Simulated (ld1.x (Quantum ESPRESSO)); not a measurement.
The numbers below are computed, except where a source is named.
# Pseudopotentials across the periodic table

Generated with ld1.x 7.5 (TM, RRKJ, ultrasoft, PAW), atompaw 4.2 or ONCVPSP 4.0.1. The cutoff is in Ry: for ld1.x and atompaw files where the sum of valence levels is converged to 10 mRy in a Bessel basis, for ONCV files where the hardest occupied wave has 1 mHa per electron of residual kinetic energy. The error is the largest all-electron minus pseudo excitation energy over each file’s own test configurations (ionisations up to +4, promotions, holes and added fractions of an electron), all of which were solved. The labels leave out finer settings (local radius, basis sizes, second energies), which also bear on the numbers. Spin-polarised tests are not counted. The rows are a selection from randomly drawn settings: files with unsolved tests, undetermined cutoffs or missed reference levels are left out.

```tsv
element	potential	cutoff (Ry)	largest error (meV)	bound ghosts
C	TM, Wu–Cohen, scalar-relativistic, rc 0.75/3.25 (sp), local p, core correction no, reference 2s2 2p2	140	+2739	none
Pd	TM semilocal, PBE, scalar-relativistic, rc 1.00/1.60/1.85 (spd), local d, core correction yes, reference 4s2 4p6 4d10 5s0 5p0	140	+117	none
I	ultrasoft, PBE, scalar-relativistic, rc 1.85/2.50 (sp), local smoothed, core correction no, reference 5s1 5p6	12	-110	none
Pt	TM semilocal, PW91, scalar-relativistic, rc 1.16/1.52/2.18 (spd), local s, core correction no, reference 5s2 5p6 5d9 6s0 6p0	120	+635	none
Hg	TM, PBEsol, scalar-relativistic, rc 2.05/2.45/1.75 (spd), local s, core correction yes, reference 5d10 6s2 6p0	50	-160	none
Pb	TM, PBE, scalar-relativistic, rc 1.75/2.05/1.65 (spd), local p, core correction no, reference 5d10 6s2 6p0	55	-198	none
```

Q: Fill in the row for Po: TM, PBE, scalar-relativistic, rc 1.35/2.35/1.50 (spd), local s, core correction yes, reference 5d10 6s2 6p4.

A: cutoff 120 Ry, largest error -91 meV, bound ghosts: none.

Q: Fill in the row for Ni: TM, PBE, scalar-relativistic, rc 1.85/0.80/1.55 (spd), local s, core correction yes, reference 3p6 3d8 4s1 4p0.

A: cutoff 180 Ry, largest error -1199 meV, bound ghosts: none.

Q: Fill in the row for Ir: ultrasoft, Wu–Cohen, scalar-relativistic, rc 2.60/3.90/1.40 (spd), local smoothed, core correction yes, reference 5d7 6s1.75 6p0.25.

A: cutoff 50 Ry, largest error -60 meV, bound ghosts: none.

Time and hardware: 9 timed runs behind this took 0.76 to 5.1 s of wall time each (median 2.1 s), on one thread (processor not recorded).
